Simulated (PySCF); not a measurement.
C7H7, charge +1, singlet, geometry from GFN2-xTB (a state made from the parent by changing its charge). Base run: PySCF with PBE0/6-31G.

The PySCF input:
```python
from pyscf import gto, scf, dft

mol = gto.M(
    atom='''
C     2.45724885    0.07247037    0.29911185
C     0.99650364   -0.02105102    0.11433441
C     0.16754823   -1.04043041   -0.05353149
C    -1.11023011   -1.33331955   -0.22560119
C    -1.88058950   -0.15144632   -0.23411092
C    -1.23284951    1.05981521   -0.07258126
C     0.13044809    1.12322324    0.09256531
H     2.73765242   -0.38849595    1.24711163
H     2.96828971   -0.46859874   -0.49690543
H     2.79229410    1.10532260    0.29963118
H    -1.55625303   -2.30561255   -0.34638888
H    -2.94793155   -0.24089871   -0.36705030
H    -1.80766655    1.97601840   -0.07662313
H     0.64513671    2.06669590    0.21910488
''',
    basis='6-31g',
    charge=1,
    verbose=4,
)

mf = dft.RKS(mol)
mf.xc = 'pbe0'
mf.kernel()
mf.analyze()
```

Variants of this job, named by their change:

```
change                                     ΔE vs base (µEh)  grid points  electrons on the grid
-----------------------------------------  ----------------  -----------  ---------------------
base                                                    0.0       167488               48.00004
grids.prune = dft.gen_grid.treutler_prune               2.3       144552               48.00004
grids.atom_grid = (99, 590)                             7.3       451840               48.00000
grids.atom_grid = (50, 194)                           -14.9        92288               48.00017
grids.level = 1                                        39.7        53568               48.00014
grids.level = 5                                         7.1       465632               48.00000
grids.atom_grid = (150, 974)                            7.4      1128960               48.00000
grids.radi_method = delley                              0.1       178072               48.00004
grids.atom_grid = (75, 302)                             0.0       202696               48.00004
grids.level = 7                                         7.2       956640               48.00000
grids.prune = dft.gen_grid.sg1_prune                  -18.4        74416               48.00015
```
